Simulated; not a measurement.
Species: At46+. Configuration: [Kr] 4d3. Method: Dirac Kohn-Sham, BLYP, spin-unpolarised, spherical densities, finite nucleus; open shells fill j = l - 1/2 first; Fermi nuclear charge, rms radius 5.5391 fm; computed with a radial shooting solver on a logarithmic mesh with Libxc functionals.

Radial electron density D(r) = 4 pi r^2 rho(r):

r (bohr),D(r) (e/bohr)
0.0007532,10.14
0.0009576,14.31
0.001217,19.99
0.001547,27.57
0.001967,37.44
0.002481,49.38
0.003154,64.18
0.004009,80.89
0.005097,98.09
0.006479,113.4
0.008237,123.9
0.01047,127.0
0.01331,122.6
0.01692,115.0
0.02151,112.9
0.02713,123.0
0.03449,144.1
0.04384,159.8
0.05574,153.0
0.07085,130.6
0.09007,123.8
0.1145,140.8
0.1456,139.4
0.1851,95.50
0.2352,56.73
0.2991,51.42
0.3771,41.50
0.4794,16.94
0.6095,2.905
0.7748,0.1801
0.985,0.003350

D(r) has 4 maxima, at r = 0.0101, 0.0464, 0.129, 0.292 bohr, and minima at 0.0202, 0.0845, 0.281 bohr, inside which lie 2.04, 11.00, 30.10 electrons.

Cost: the run behind this took 0.1 s of wall time on one thread (processor not recorded).
